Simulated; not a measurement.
Geometry (Å), basis def2-TZVP:
```xyz
7

O     -1.07062     0.45295     0.28779
C     -0.11331    -0.51406    -0.06752
O      1.17599     0.02512    -0.22500
H     -1.11990     1.10353    -0.42324
H     -0.34490    -0.98476    -1.02619
H     -0.14958    -1.25867     0.73153
H      1.45124     0.39971     0.62068
```

Output of a run of the program:

```
Functional definition: PBE
integrals: 0.03 GiB planned
658 factors; their error is unknown
mean field: 0.27 GiB planned
mean field evaluation 1: about -5184.6929 eV, gradient 6.7e1 eV
mean field evaluation 2: about -5164.7882 eV, gradient 1.2e2 eV
mean field evaluation 4: about -5192.4334 eV, gradient 6.9e0 eV
mean field evaluation 8: about -5192.5297 eV, gradient 2.3e-2 eV
mean field evaluation 16: about -5192.5100 eV, gradient 6.6e-5 eV
mean field -5192.50998492 eV, -190.8212223361 hartree, gradient 4.6e-6 eV, S^2 0.000000; 0 other end points of the search recorded, 0 dependent functions left out
the calculation of the forces begins
reference -5192.51001553 eV, -190.8212234610 hartree; 13, 13 occupied and 104, 104 virtual orbitals, 658 factors
relax step   1: F+E_penalty+E_count = -5192.50998492 eV  Δ(F+E_penalty+E_count) = +0.000e0 eV  max|allowed force component| = 5.124e-1 eV/Å  Δτ_max = 0.0000 Å  (29 SCF iters, accepted)
these checks for a lower state are left out or cut short: starts, cluster_reference, orbital_swaps, neighbouring_geometries, increment
integrals: 0.03 GiB planned
658 factors; their error is unknown
mean field: 0.27 GiB planned
mean field -5192.51931763 eV, -190.8215653070 hartree, gradient 2.3e-5 eV, S^2 0.000000; 0 other end points of the search recorded, 0 dependent functions left out
the calculation of the forces begins
reference -5192.51934828 eV, -190.8215664332 hartree; 13, 13 occupied and 104, 104 virtual orbitals, 658 factors
relax step   2: F+E_penalty+E_count = -5192.51931763 eV  Δ(F+E_penalty+E_count) = -9.333e-3 eV  max|allowed force component| = 1.747e-1 eV/Å  Δτ_max = 0.0085 Å  (30 SCF iters, accepted)
these checks for a lower state are left out or cut short: starts, cluster_reference, orbital_swaps, neighbouring_geometries, increment
integrals: 0.03 GiB planned
658 factors; their error is unknown
mean field: 0.27 GiB planned
mean field evaluation 32: about -5192.5207 eV, gradient 7.8e-3 eV
mean field -5192.52071969 eV, -190.8216168316 hartree, gradient 2.4e-5 eV, S^2 0.000000; 0 other end points of the search recorded, 0 dependent functions left out
the calculation of the forces begins
reference -5192.52075032 eV, -190.8216179574 hartree; 13, 13 occupied and 104, 104 virtual orbitals, 658 factors
relax step   3: F+E_penalty+E_count = -5192.52071969 eV  Δ(F+E_penalty+E_count) = -1.402e-3 eV  max|allowed force component| = 2.237e-2 eV/Å  Δτ_max = 0.0043 Å  (30 SCF iters, accepted)
these checks for a lower state are left out or cut short: starts, cluster_reference, orbital_swaps, neighbouring_geometries, increment
integrals: 0.03 GiB planned
658 factors; their error is unknown
mean field: 0.27 GiB planned
mean field -5192.52077275 eV, -190.8216187817 hartree, gradient 2.5e-5 eV, S^2 0.000000; 0 other end points of the search recorded, 0 dependent functions left out
the calculation of the forces begins
reference -5192.52080337 eV, -190.8216199069 hartree; 13, 13 occupied and 104, 104 virtual orbitals, 658 factors
relax step   4: F+E_penalty+E_count = -5192.52077275 eV  Δ(F+E_penalty+E_count) = -5.307e-5 eV  max|allowed force component| = 6.758e-3 eV/Å  Δτ_max = 0.0020 Å  (31 SCF iters, accepted)
these checks for a lower state are left out or cut short: starts, cluster_reference, orbital_swaps, neighbouring_geometries, increment
integrals: 0.03 GiB planned
658 factors; their error is unknown
mean field: 0.27 GiB planned
mean field -5192.52078787 eV, -190.8216193373 hartree, gradient 2.5e-5 eV, S^2 0.000000; 0 other end points of the search recorded, 0 dependent functions left out
the calculation of the forces begins
reference -5192.52081848 eV, -190.8216204620 hartree; 13, 13 occupied and 104, 104 virtual orbitals, 658 factors
relax step   5: F+E_penalty+E_count = -5192.52078787 eV  Δ(F+E_penalty+E_count) = -1.512e-5 eV  max|allowed force component| = 8.756e-4 eV/Å  Δτ_max = 0.0025 Å  (31 SCF iters, accepted)
integrals: 0.03 GiB planned
658 factors; their error is unknown
mean field: 0.27 GiB planned
mean field evaluation 64: about -5192.5384 eV, gradient 1.4e-1 eV
mean field -5192.52078787 eV, -190.8216193373 hartree, gradient 2.5e-5 eV, S^2 0.000000; 1 other end points of the search recorded, 0 dependent functions left out
the calculation of the forces begins
reference -5192.52081848 eV, -190.8216204620 hartree; 13, 13 occupied and 104, 104 virtual orbitals, 658 factors
Total energy: -5192.52081848 eV, -190.8216204620 hartree
Atom 0 at    -1.077218     0.456562     0.296426 Å, force     0.000458    -0.000226    -0.000876 eV/Å
Atom 1 at    -0.112732    -0.511461    -0.067178 Å, force     0.000107     0.000486     0.000064 eV/Å
Atom 2 at     1.183953     0.027686    -0.232823 Å, force    -0.000557    -0.000225     0.000816 eV/Å
Atom 3 at    -1.124171     1.104171    -0.429963 Å, force     0.000315     0.000214     0.000744 eV/Å
Atom 4 at    -0.345321    -0.987051    -1.034601 Å, force    -0.000120    -0.000384     0.000082 eV/Å
Atom 5 at    -0.150603    -1.262933     0.739077 Å, force    -0.000045    -0.000366    -0.000180 eV/Å
Atom 6 at     1.455014     0.396845     0.627113 Å, force    -0.000157     0.000501    -0.000651 eV/Å
Dipole moment:     0.010731     0.048687     0.006395 e Å
```

Task: Write an input that produces this run.

Result: One answer among several that fit: 
Input:
```yaml
crystal:
  periodic: [false, false, false]
  atoms:
    - {symbol: O, position_ang: [-1.07062083, 0.45294967, 0.28778807]}
    - {symbol: C, position_ang: [-0.11330540, -0.51406056, -0.06751914]}
    - {symbol: O, position_ang: [1.17599322, 0.02511925, -0.22499623]}
    - {symbol: H, position_ang: [-1.11990315, 1.10353250, -0.42323741]}
    - {symbol: H, position_ang: [-0.34489975, -0.98475515, -1.02619164]}
    - {symbol: H, position_ang: [-0.14958005, -1.25867342, 0.73152913]}
    - {symbol: H, position_ang: [1.45123623, 0.39970806, 0.62068013]}
basis:
  gaussian:
    orbitals: def2-TZVP
hamiltonian:
  xc: {name: PBE}
relax: {f_tol: 0.003, max_steps: 100}
```
